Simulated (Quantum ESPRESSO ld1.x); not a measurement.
ld1.x (Quantum ESPRESSO 7.5) input

```
 &input
    atom='Lr',
    iswitch=1,
    rel=1,
    lsd=1,
    dft='PW',
    config='[Ar] 3d10 4s2 4p2',
    verbosity='high',
    prefix='ld1',
    max_out_wfc=37,
    file_charge='ld1.rho',
 /
```

Command: `OMP_NUM_THREADS=1 ld1.x < ld1.in > ld1.out`

It prints (banner and zero overlaps left out):

```
     Program LD1 v.7.5 starts

     --------------------------- All-electron run ----------------------------

     scalar relativistic calculation

     atomic number is103.00
     dft =PW   lsd =1 sic =0 latt =0  beta=0.20 tr2=1.0E-14
     Exchange-correlation= PW
                           (   1   4   0   0   0   0   0)
     mesh =2155 r(mesh) =  99.21319 a.u. xmin = -8.00 dx = 0.00800
     1 Ry =  13.60569312 eV, c = 137.03599908

     n l     nl                  e(Ry)          e(Ha)          e(eV)
     1 0     1S 1( 1.00)  -11691.365232506   -5845.682616253-159069.1275423
     2 0     2S 1( 1.00)   -2568.150719058   -1284.075359529 -34941.4705771
     2 1     2P 1( 3.00)   -2101.095963924   -1050.547981962 -28586.8669071
     3 0     3S 1( 1.00)    -912.509767047    -456.254883524 -12415.3278622
     3 1     3P 1( 3.00)    -784.291792647    -392.145896323 -10670.8334496
     3 2     3D 1( 5.00)    -697.799492934    -348.899746467  -9494.0457622
     4 0     4S 1( 1.00)    -449.249979908    -224.624989954  -6112.3573621
     4 1     4P 1( 2.00)    -401.298822013    -200.649411006  -5459.9486229
     1 0     1S 2( 1.00)  -11691.076149496   -5845.538074748-159065.1943676
     2 0     2S 2( 1.00)   -2567.968058491   -1283.984029245 -34938.9853535
     2 1     2P 2( 3.00)   -2100.860553598   -1050.430276799 -28583.6639865
     3 0     3S 2( 1.00)    -912.252959072    -456.126479536 -12411.8338117
     3 1     3P 2( 3.00)    -784.000202156    -392.000101078 -10666.8661589
     3 2     3D 2( 5.00)    -697.536765227    -348.768382613  -9490.4711697
     4 0     4S 2( 1.00)    -448.122493240    -224.061246620  -6097.0171245
     4 1     4P 2( 0.00)    -400.133476437    -200.066738218  -5444.0932886

     final scf error:  6.5E-15 reached in  18 iterations

     Etot =  -65620.682273 Ry,  -32810.341136 Ha, -892814.865524 eV
     Total magnetization:    2.00 Bohr mag.

     Ekin =   84383.282486 Ry,   42191.641243 Ha, 1148093.046222 eV
     Encl = -158797.824779 Ry,  -79398.912389 Ha,-2160554.472540 eV
     Eh   =    9534.537935 Ry,    4767.268967 Ha,  129723.997208 eV
     Exc  =    -740.677915 Ry,    -370.338957 Ha,  -10077.436413 eV
```

Run on one thread of a shared host, so times are rough (Intel(R) Xeon(R) Processor @ 2.60GHz): 0.42 s of CPU time, 1.7 s wall, 18 iterations on 2155 mesh points.
